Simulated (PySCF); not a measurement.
C5H3FNO (doublet state).
Numbering: `[N:1]#[C:2][C:3]1=[C:4]([F:5])[O:6][CH2:7][CH:8]1` (hydrogens: H9, H10 on C7; H11 on C8)

Level of theory: PySCF, UKS B3LYP, pcH-1 on C F H N O, non-relativistic, mean-field spin-orbit, GIAO. Isolated species at its GFN2-xTB geometry, gas phase. A GFN2-xTB geometry isn't a minimum of the functional, and hyperfine couplings can be far from their values at a DFT geometry. Stability of the SCF solution: not tested.

Principal values of hyperfine tensors in MHz (contact and dipolar terms together), for some of the nuclei:

```tsv
atom	isotope	A1	A2	A3	alike by the symmetry of this geometry
H10	1H	116.45	118.44	125.77	H9
F5	19F	-49.75	-27.71	278.58	none
C8	13C	3.43	4.81	176.90	none
H11	1H	-77.73	-49.07	-20.86	none
C4	13C	3.00	3.93	121.40	none
C7	13C	-34.50	-33.74	-33.30	none
O6	17O	-48.42	4.54	6.87	none
C2	13C	5.06	6.27	8.35	none
```

Split each tensor into its isotropic and traceless parts, and turn a_iso into mT with g = 2.0033.

a_iso is a third of the trace, T = A − a_iso, and a(mT) = a(MHz)/(g × 13.996).

| atom | a_iso (MHz) | a_iso (mT) | T1 | T2 | T3 |
| --- | --- | --- | --- | --- | --- |
| H10 | 120.22 | 4.288 | -3.77 | -1.78 | 5.55 |
| F5 | 67.04 | 2.391 | -116.79 | -94.75 | 211.54 |
| C8 | 61.72 | 2.201 | -58.28 | -56.90 | 115.18 |
| H11 | -49.22 | -1.755 | -28.51 | 0.15 | 28.36 |
| C4 | 42.77 | 1.526 | -39.78 | -38.85 | 78.62 |
| C7 | -33.85 | -1.207 | -0.65 | 0.11 | 0.55 |
| O6 | -12.34 | -0.440 | -36.09 | 16.88 | 19.21 |
| C2 | 6.56 | 0.234 | -1.50 | -0.29 | 1.79 |

What spin density at the nucleus of H11 lies behind its contact coupling (g_N = 5.58569)?

a_FC = 800.24 MHz bohr³ × g_N × ρ(0)/(2S). With a_FC = -49.22 MHz and 2S = 1, ρ(0) = -0.01101 bohr⁻³. In magnitude that is 3.5 % of the 1/π = 0.318 of a free hydrogen atom.

C3 (13C, g_N = 1.40482) isn't in the table. Its spin density at the nucleus is -0.03788 bohr⁻³. What is its contact coupling?

By the same relation, a_FC = -42.6 MHz. Its full tensor has the principal values -59.81, -35.07, -32.88 MHz.

Name the largest traceless tensor T of the table and describe it.

F5: -116.8, -94.7, 211.5 MHz, rhombic: the two smaller values differ by 10 % of the largest.

In a single crystal, with the field along each principal axis of the tensor of C8 in turn, what first-order splitting does this nucleus give (isotropic g, quadrupole terms neglected)?

2 lines (I = 1/2), spaced by |A_i|/(g × 13.996): 0.12, 0.17, 6.31 mT along the axes of A1, A2 and A3.

The PySCF run behind this (11 atoms in its input) took 52 s on one thread of Arm Neoverse V1, with a peak memory of 0.88 GiB. The host was shared with other jobs, which can slow a run.
